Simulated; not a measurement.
C2H3 (SMILES [CH]=C), doublet, geometry from GFN2-xTB, atoms displaced at random by about 0.1 Å a coordinate.

Here is a job for the program.
Input:
```yaml
crystal:
  periodic: [false, false, false]
  atoms:
    - {symbol: C, position_ang: [-0.01080502, -0.37444819, 0.28764555]}
    - {symbol: C, position_ang: [0.19805356, 0.72309339, -0.11282840]}
    - {symbol: H, position_ang: [-0.84033977, -1.04499953, -0.10193092]}
    - {symbol: H, position_ang: [0.97816119, -1.02882959, -0.05676780]}
    - {symbol: H, position_ang: [-0.69917803, 1.48815108, 0.21191563]}
basis:
  gaussian:
    orbitals: def2-TZVP
hamiltonian:
  xc: b3lyp
magnetization: {spin_polarized: true, initial_magnetization: 1}
relax: {}
```

Problem. What does this run give for the Mulliken (on the basis functions themselves) charges in atom order, number of basis functions, <S^2>, dipole moment, total energy at the end of the optimisation?

Solution. 
The Mulliken (on the basis functions themselves) charges in atom order is C1 -0.26, C2 -0.15, H3 0.12, H4 0.13, H5 0.15. The number of basis functions is 80 and the <S^2> is 0.759. The dipole moment is 0.71 D and the total energy at the end of the optimisation comes out as -77.937147 Ha.
